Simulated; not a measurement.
The numbers below are computed, except where a source is named.
Kr II, 35 electrons, occupied as [Ar] 3d10 4s2 4p5. Level of theory: Dirac Kohn-Sham, RPBE, spin-unpolarised, spherical densities, point nucleus; open shells are shared between the two j in proportion to 2j + 1 (a radial shooting solver on a logarithmic mesh with Libxc functionals).

Normalised radial functions P(r) = r R(r) (large component), r in bohr:

r           3p3/2    4p1/2
0.001394   0.0011   0.0007
0.00208    0.0023   0.0013
0.003103   0.0050   0.0024
0.004629   0.0108   0.0046
0.006905   0.0230   0.0090
0.0103     0.0477   0.0175
0.01537    0.0963   0.0335
0.02293    0.1857   0.0622
0.0342     0.3347   0.1087
0.05102    0.5435   0.1718
0.07612    0.7483   0.2293
0.1126     0.7697   0.2236
0.168      0.3591   0.0794
0.2507    -0.5164  -0.1949
0.374     -1.3311  -0.3847
0.5579    -1.3843  -0.2005
0.8323    -0.7680   0.3237
1.242     -0.2153   0.7644
1.852     -0.0252   0.7577
2.763     -0.0009   0.4093
4.123     0.0000   0.1196
6.15      0.0000   0.0145

3p3/2: eigenvalue -204.47 eV, 1 radial node at r = 0.202 bohr, <r> = 0.544 bohr, 90 % of the charge inside 0.828 bohr. 4p1/2: eigenvalue -19.997 eV, 2 radial nodes at r = 0.191, 0.661 bohr, <r> = 1.80 bohr, 90 % of the charge inside 2.73 bohr.

The calculation behind this took 0.11 s of wall time on one thread (processor not recorded).
